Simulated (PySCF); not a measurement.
Compound: 2,3-difluoropyridine, C5H3F2N.
Numbering: `[F:1][c:2]1[cH:3][cH:4][cH:5][n:6][c:7]1[F:8]` (hydrogens: H9 on C3; H10 on C4; H11 on C5)

The same species was optimised twice, with GFN2-xTB and with PBE0-D3(BJ)/def2-SVP (PySCF), and the same property calculations (PySCF, gas phase) were run on both structures.

| coordinate | GFN2-xTB | PBE0-D3(BJ)/def2-SVP | change |
| --- | --- | --- | --- |
| F1–C2 (Å) | 1.340 | 1.324 | -0.016 |
| C7–F8 (Å) | 1.333 | 1.321 | -0.012 |
| C5–N6 (Å) | 1.323 | 1.334 | +0.011 |
| C3–C4 (Å) | 1.388 | 1.397 | +0.009 |
| N6–C7 (Å) | 1.309 | 1.302 | -0.007 |
| C2–C7 (Å) | 1.396 | 1.402 | +0.006 |
| C4–C5 (Å) | 1.385 | 1.390 | +0.005 |
| C2–C3 (Å) | 1.383 | 1.383 | 0.000 |
| C2–C7–F8 (°) | 120.2 | 118.5 | -1.7 |
| N6–C7–F8 (°) | 116.7 | 118.2 | +1.5 |
| F1–C2–C3 (°) | 120.4 | 121.4 | +1.0 |
| F1–C2–C7 (°) | 121.2 | 120.2 | -1.0 |
| C4–C5–N6 (°) | 123.0 | 122.7 | -0.3 |
| C5–N6–C7 (°) | 118.6 | 118.8 | +0.2 |
| C3–C4–C5 (°) | 118.6 | 118.4 | -0.2 |
| C2–C7–N6 (°) | 123.2 | 123.3 | +0.1 |

Rotational constants: A = 3267, B = 2347, C = 1366 MHz (GFN2-xTB) against A = 3326, B = 2334, C = 1372 MHz (PBE0-D3(BJ)/def2-SVP). Point groups within 0.08 Å: Cs and Cs.

On the GFN2-xTB structure: HOMO (eV) -7.78 [PBE0/pcSseg-1]; LUMO (eV) -1.29 [PBE0/pcSseg-1]; dipole (D) 3.50 [PBE0/pcSseg-1]; GIAO shielding of F1 (ppm) 318.8 [PBE0/pcSseg-1]; GIAO shielding of C2 (ppm) 31.4 [PBE0/pcSseg-1]; GIAO shielding of C3 (ppm) 53.2 [PBE0/pcSseg-1]; GIAO shielding of C4 (ppm) 60.3 [PBE0/pcSseg-1]; GIAO shielding of C5 (ppm) 38.4 [PBE0/pcSseg-1]; GIAO shielding of N6 (ppm) -59.2 [PBE0/pcSseg-1]; GIAO shielding of C7 (ppm) 24.9 [PBE0/pcSseg-1]; GIAO shielding of F8 (ppm) 258.6 [PBE0/pcSseg-1].

Question: What do these properties become on the PBE0-D3(BJ)/def2-SVP structure?

Answer: 
```csv
property,level,on GFN2-xTB,on PBE0-D3(BJ)/def2-SVP,change
HOMO (eV),PBE0/pcSseg-1,-7.78,-7.71,+0.07
LUMO (eV),PBE0/pcSseg-1,-1.29,-1.25,+0.04
dipole (D),PBE0/pcSseg-1,3.50,3.39,-0.11
"energy, GFN2-xTB geometry as zero (kcal/mol)",PBE0/pcSseg-1,0.0,-0.3,-0.3
GIAO shielding of F1 (ppm),PBE0/pcSseg-1,318.8,320.7,+1.9
GIAO shielding of C2 (ppm),PBE0/pcSseg-1,31.4,31.6,+0.2
GIAO shielding of C3 (ppm),PBE0/pcSseg-1,53.2,53.2,0.0
GIAO shielding of C4 (ppm),PBE0/pcSseg-1,60.3,58.0,-2.3
GIAO shielding of C5 (ppm),PBE0/pcSseg-1,38.4,37.3,-1.1
GIAO shielding of N6 (ppm),PBE0/pcSseg-1,-59.2,-56.1,+3.1
GIAO shielding of C7 (ppm),PBE0/pcSseg-1,24.9,25.8,+0.9
GIAO shielding of F8 (ppm),PBE0/pcSseg-1,258.6,262.7,+4.1
```

The heavy atoms differ by 0.017 Å rms after alignment. Among bonds between heavy atoms F1–C2 changes most (-0.016 Å). Changes are differences of the printed values. Neither structure is proved a minimum here.

Wall times with 11 atoms in the input: PBE0/pcSseg-1 NMR shielding (2 runs), 13 to 16 s each; PBE0-D3(BJ)/def2-SVP geometry optimisation, 49 s. They ran on one thread (processor not recorded). The times give a sense of scale, and aren't a controlled comparison.
